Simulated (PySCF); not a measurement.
**A survey of ²⁹Si NMR shifts**

Single conformer, rapidly exchanging positions averaged, non-relativistic Hamiltonian, no solvent model. Shieldings: GIAO PBE0/pcSseg-1; geometry: GFN2-xTB; PySCF 2.14.

Shieldings were converted by a linear fit to measured shifts: ²⁹Si (scatter 8.9 ppm rms, 25.8 ppm with the 6 outliers that the fit left out vs TMS, solution or neat liquid). A few per cent of atoms miss by over 2 rms, more outside the fitted compound classes.

(1) Give the ²⁹Si shifts of `CS/C([SiH3])=C\[SiH2]P`, `CC1=C[SiH2][C@H]1CC[SiH2]Cl`, `CO[SiH2]O/C=C/[SiH3]`, `C=C1[C@@H](C[SiH3])CS[Si@@H]1O`, `C[Si]1(C)CO[SiH2]O1`.

(2) Order these by ²⁹Si shift, lowest first.
A. [SiH3]c1cc(C2CC2)co1
B. CCC[Si@@H](Cl)[C@@H](C)OC
C. O=[P@H]1C[C@@H]([SiH3])C1

Results:

(1) 
| compound | environment | δ (ppm) |
| --- | --- | --- |
| [CH3:1][S:2]/[C:3]([SiH3:4])=[CH:5]\[SiH2:6][PH2:7] | Si4: silicon bonded to C, 3 H | -63.0 |
| [CH3:1][S:2]/[C:3]([SiH3:4])=[CH:5]\[SiH2:6][PH2:7] | Si6: silicon bonded to C, P, 2 H | -64.0 |
| [CH3:1][C:2]1=[CH:3][SiH2:4][C@H:5]1[CH2:6][CH2:7][SiH2:8][Cl:9] | Si8: silicon bonded to C, Cl, 2 H | -17.8 |
| [CH3:1][C:2]1=[CH:3][SiH2:4][C@H:5]1[CH2:6][CH2:7][SiH2:8][Cl:9] | Si4: silicon bonded to 2 C, 2 H, in a 4-membered ring | -46.6 |
| [CH3:1][O:2][SiH2:3][O:4]/[CH:5]=[CH:6]/[SiH3:7] | Si3: silicon bonded to 2 O, 2 H | -38.7 |
| [CH3:1][O:2][SiH2:3][O:4]/[CH:5]=[CH:6]/[SiH3:7] | Si7: silicon bonded to C, 3 H | -71.4 |
| [CH2:1]=[C:2]1[C@@H:3]([CH2:4][SiH3:5])[CH2:6][S:7][Si@@H:8]1[OH:9] | Si8: silicon bonded to C, O, S, H, in a 5-membered ring | -9.7 |
| [CH2:1]=[C:2]1[C@@H:3]([CH2:4][SiH3:5])[CH2:6][S:7][Si@@H:8]1[OH:9] | Si5: silicon bonded to C, 3 H | -67.2 |
| [CH3:1][Si:2]1([CH3:3])[CH2:4][O:5][SiH2:6][O:7]1 | Si2: silicon bonded to 3 C, O, in a 5-membered ring | 5.0 |
| [CH3:1][Si:2]1([CH3:3])[CH2:4][O:5][SiH2:6][O:7]1 | Si6: silicon bonded to 2 O, 2 H, in a 5-membered ring | -17.7 |

(2) A (-78.5 ppm, silicon bonded to C, 3 H), C (-57.4 ppm, silicon bonded to C, 3 H), B (-8.5 ppm, silicon bonded to 2 C, Cl, H).

Time and hardware: 8 timed runs behind this (PBE0/pcSseg-1 NMR shielding; inputs of 15 to 24 atoms) took 33 s to 3.4 min of wall time each (median 68 s), on one thread of various Arm Neoverse and Intel Xeon processors (where recorded). Some hosts were shared, so the times are rough.
